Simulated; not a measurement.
Isoelectronic series with 20 electrons, each ion in its NIST ground configuration. Method: scalar-relativistic Kohn-Sham, PBE, spin-polarised, spherical densities, finite nucleus; open shells are filled with parallel spins first (spin-orbit coupling, left out, can overturn this in heavy ions); Fermi nuclear charge, rms radius of each element as measured or else 0.836 A^(1/3) + 0.57 fm; computed with a radial shooting solver on a logarithmic mesh with Libxc functionals. Total energies (hartree) and mean radii <r> (bohr) (* marks an orbital that is empty in some or all of the ions):

ion    configuration  E (hartree)     4s*      3p      3s       2p
Ca          [Ar] 4s2   -680.32405   4.020   1.271   1.156   0.3278
Mn5+        [Ar] 3d2  -1151.77506   1.988  0.8499  0.8198   0.2472
Zn10+       [Ar] 3d2  -1756.50048   1.352  0.6268  0.6232   0.1980
Br15+       [Ar] 3d2  -2495.94101   1.036  0.4973  0.5018   0.1648
Zr20+       [Ar] 3d2  -3372.71753  0.8410  0.4121  0.4193   0.1409
Rh25+       [Ar] 3d2  -4390.10892  0.7078  0.3517  0.3593   0.1229
Sn30+       [Ar] 3d2  -5552.07892  0.6104  0.3064  0.3137   0.1087
Cs35+       [Ar] 3d2   -6863.3337  0.5358  0.2712  0.2778  0.09737
Nd40+       [Ar] 3d2   -8329.4390  0.4766  0.2430  0.2486  0.08803
Tb45+       [Ar] 3d2   -9956.9300  0.4283  0.2198  0.2243  0.08020
Yb50+       [Ar] 3d2  -11753.4713  0.3881  0.2004  0.2039  0.07353
Re55+       [Ar] 3d2  -13728.3314  0.3540  0.1840  0.1862  0.06778
Hg60+       [Ar] 3d2  -15892.2626  0.3246  0.1698  0.1709  0.06276
At65+       [Ar] 3d2  -18258.3118  0.2989  0.1574  0.1573  0.05834
Th70+       [Ar] 3d2  -20841.5397  0.2762  0.1465  0.1452  0.05441
Am75+       [Ar] 3d2  -23661.6954  0.2559  0.1369  0.1343  0.05090

Cost: 16 timed runs behind this took 0.11 to 0.15 s of wall time each (median 0.11 s), on one thread (processor not recorded).
